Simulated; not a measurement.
```yaml
crystal:
  periodic: [false, false, false]
  atoms:
    - {symbol: W, position_ang: [-0.206595, -0.216537, -0.349352]}
    - {symbol: S, position_ang: [-0.217301, -0.178005, 2.308752]}
    - {symbol: C, position_ang: [0.890877, 0.958985, 2.856834]}
    - {symbol: N, position_ang: [1.676293, 1.764716, 3.233887]}
    - {symbol: C, position_ang: [-0.245538, -0.294172, -2.341602]}
    - {symbol: O, position_ang: [-0.268953, -0.340333, -3.512909]}
    - {symbol: C, position_ang: [1.869023, -0.116760, -0.325366]}
    - {symbol: O, position_ang: [3.038716, -0.050533, -0.363500]}
    - {symbol: C, position_ang: [-2.274079, -0.307574, -0.221929]}
    - {symbol: O, position_ang: [-3.446696, -0.372972, -0.187804]}
    - {symbol: C, position_ang: [-0.120789, 1.859584, -0.362388]}
    - {symbol: O, position_ang: [-0.061666, 3.028777, -0.420884]}
    - {symbol: C, position_ang: [-0.287165, -2.281511, -0.184572]}
    - {symbol: O, position_ang: [-0.346119, -3.453654, -0.129156]}
basis:
  gaussian: {orbitals: def2-TZVPD, initial_orbitals: start.molden}
total_charge: -1
magnetization: {spin_polarized: true, initial_magnetization: 2}
hamiltonian: {xc: pbe0, dispersion: d4}
scf: {omitted_lower_state_checks: [starts]}
output: {orbitals: {seedname: orbitals}}
```

The file start.molden holds the orbitals of an earlier run on this structure, at another level or in another basis.

```sh
$ dft run in.yaml --threads 4 --pin off --events-out ev --progress --plain --max-ram 6963MiB
```

Q: Does this run fit into the memory that it is given?

A: No. It has 548 basis functions, and the program plans for 10 GiB where 7 GiB are given.

Run time: the PBE0-D4/def2-TZVPD single point behind this (14 atoms in its input) lasted 26 s of wall time on 4 threads of Arm Neoverse V1. The host was shared, so the time is rough. The program was a development build.
